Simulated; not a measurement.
Values are calculated unless marked as measured or tabulated.
Species: Bk LXXIV. Configuration: [Ar] 3d6.

Level of theory: scalar-relativistic Kohn-Sham, PBE, spin-unpolarised, spherical densities, point nucleus (a radial shooting solver on a logarithmic mesh with Libxc functionals).

Energy parts (eV):
| part | energy |
|---|---|
| total | -715883.48 |
| kinetic | 892697.91 |
| electron-nucleus | -1684826.09 |
| Hartree | 84545.63 |
| exchange-correlation | -8300.94 |

Orbitals (lengths in bohr, moments of r in powers of bohr):
| orbital | occ. | eigenvalue (eV) | <r^2> |
|---|---|---|---|
| 1s | 2 | -138015.3 | 0.0002237 |
| 2s | 2 | -30775.92 | 0.003292 |
| 2p | 6 | -26060.17 | 0.003030 |
| 3s | 2 | -11529.95 | 0.01990 |
| 3p | 6 | -10204.52 | 0.02133 |
| 3d | 6 | -9265.174 | 0.01731 |

The highest occupied level is 3d at -9265.2 eV. For comparison, the ionisation energy in NIST's Atomic Spectra Database is 9240 eV (theoretical). In exact Kohn-Sham theory the highest level is minus the ionisation energy, but local and semilocal functionals leave it too shallow, through self-interaction and a potential that decays too fast; potentials with the right tail come closer. The density falls to 0.001 e/bohr^3 at r = 0.46 bohr. Summed over all electrons, <r^2> = 0.2968 bohr^2, which gives a Langevin (diamagnetic) susceptibility term of -0.235 x 10^-6 cm^3/mol.

Beside tabulated values, note that spin-unpolarised runs miss the spin-polarisation part of the exchange energy of open shells, and scalar-relativistic runs lack spin-orbit coupling.

Time and hardware: the calculation behind this took 0.08 s of wall time on one thread (processor not recorded).
